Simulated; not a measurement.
Isolated molecules relaxed with PBE0-D4/def2-TZVP; ΔE leaves out vibrations. CCSD(T)/CBS is the MP2 limit (def2-TZVPP, def2-QZVPP) plus CCSD(T) − MP2 in def2-TZVPP, frozen cores. DFT in def2-TZVPP. B3LYP here is the variant with VWN-RPA as its local correlation; programs differ in this. def2 core potentials past Kr. For Hf, Se outer-core shells are correlated without core-valence functions, which leaves a few kJ/mol of doubt a bond. Scalar relativity is left out up to krypton. One conformer a species, not always the lowest.

Consider the redistribution: `[NH2][Hf]([F])([F])[Cl]` + `N=C(N)[SeH]` → `[NH2][Hf]([NH2])([F])[F]` + `N=C(Cl)[SeH]`.

```tsv
level	ΔE (kJ/mol)	difference from CCSD(T)/CBS
revPBE-D4	143.7	-0.5
r2SCAN-D4	154.7	10.5
CAM-B3LYP-D4	151.9	7.7
ωB97X-V	151.5	7.3
r2SCAN	154.8	10.6
PBE0	154.3	10.1
B3LYP	149.8	5.6
r2SCAN0	159.3	15.1
BHLYP	159.0	14.8
LC-ωPBE	153.8	9.6
MP2/def2-SVP	159.6	15.4
SCS-MP2/def2-TZVPP	144.4	0.2
CCSD(T)/def2-TZVPP	145.3	1.1
MP2/def2-QZVPP	145.9	1.7
HF/CBS(def2)	169.4	25.2
CCSD/CBS(def2)	146.3	2.1
CCSD(T)/CBS	144.2	0
```

Largest T1 diagnostic among the species: 0.015.

From PBE to PBE0 (25 % exact exchange), in def2-TZVPP and without D4, ΔE moves by +8.3 kJ/mol. Leaving LDA and LC-ωPBE aside and taking each functional with its dispersion term where it has one, the values, not all of them listed here, spread over 18.5 kJ/mol, from BLYP-D4 to r2SCAN0-D4. LDA lies +6.3 kJ/mol from PBE without D4. At CCSD(T), def2-SVP lies +13.2 kJ/mol from the extrapolated value and def2-TZVPP +1.1 kJ/mol.

CCSD(T)/CBS has its own doubt, a few kJ/mol and more with outer-core shells, so smaller differences from it don't rank the levels.

Wall times of runs on species here (6 to 9 atoms): BLYP-D4/def2-TZVPP single point (4 runs), 1.6 to 3.9 s each; CAM-B3LYP-D4/def2-TZVPP single point (4 runs), 2.9 to 5.5 s each; r2SCAN0-D4/def2-TZVPP single point (4 runs), 4.1 to 8 s each; PBE0-D4/def2-TZVP vibrational analysis (4 runs), 72 s to 5.2 min each. They ran on 2 to 4 threads of Arm Neoverse V1 or Arm Neoverse V2 (where recorded). Some hosts were shared with other jobs. The program was a development build.
